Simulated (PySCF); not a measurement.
**Magnetisability: `[O+]#[C-]->[Ga]([Cl])([Cl])[Cl]`, CCl₃GaO**

Geometry:
```
atom   x (Å)   y (Å)   z (Å)
 Ga1  -0.102   0.211  -0.804
  C2  -0.041   0.026   1.476
  O3   0.331  -0.672   2.267
 Cl4   1.996   0.158  -0.651
 Cl5  -1.035   1.889  -1.581
 Cl6  -1.148  -1.613  -0.707
```

The calculation used GIAO LDA/def2-SVP magnetisability, rotational g tensor and spin-rotation constants, non-relativistic, gas phase (PySCF). Geometry: GFN2-xTB.

The calculation is non-relativistic, which matters for the atoms heavier than Zn.

Q: How diamagnetic is it, and how anisotropic?

A: Isotropic -1538 × 10⁻³⁰ J/T², or -92.6 × 10⁻⁶ cm³/mol; principal values -1593, -1520, -1500 × 10⁻³⁰ J/T², anisotropy 85 × 10⁻³⁰ J/T² (root of half the summed squared differences of the principal values). The susceptibility is in cgs units.

Q: Split it along the inertial axes a, b, c into diamagnetic and paramagnetic parts about the centre of mass, with the quadrupole moment.

A: 
| axis | χ (10⁻⁶ cm³/mol) | diamagnetic (10⁻⁶ cm³/mol) | paramagnetic (10⁻⁶ cm³/mol) | summed x² of all electrons (Å²) | quadrupole Θ (D Å) |
| --- | --- | --- | --- | --- | --- |
| a | -95.5 | -817.8 | 722.3 | 174.3 | -0.12 |
| b | -90.3 | -1029.4 | 939.1 | 124.4 | -3.41 |
| c | -92.0 | -1267.2 | 1175.1 | 68.4 | +3.53 |

Anisotropies 2χaa − χbb − χcc = -8.6 and 2χbb − χaa − χcc = +6.8 × 10⁻⁶ cm³/mol. Θ is traceless in Buckingham's convention.

Q: And the rotational g tensor?

A: 
```csv
axis,rotational constant (GHz),g,nuclear part,electronic part
a,1.4832,-0.0115,0.4918,-0.5033
b,1.1460,-0.0106,0.4950,-0.5056
c,0.9094,-0.0095,0.4926,-0.5020
```
Asymmetric top; isotopes 12C, 35Cl, 69Ga, 16O; no vibrational averaging.

Time and hardware: the PySCF run behind this (6 atoms in its input) took 18 s of wall time on one thread of Arm Neoverse N1, with a peak memory of 0.49 GiB. The host was shared, so the time is rough.
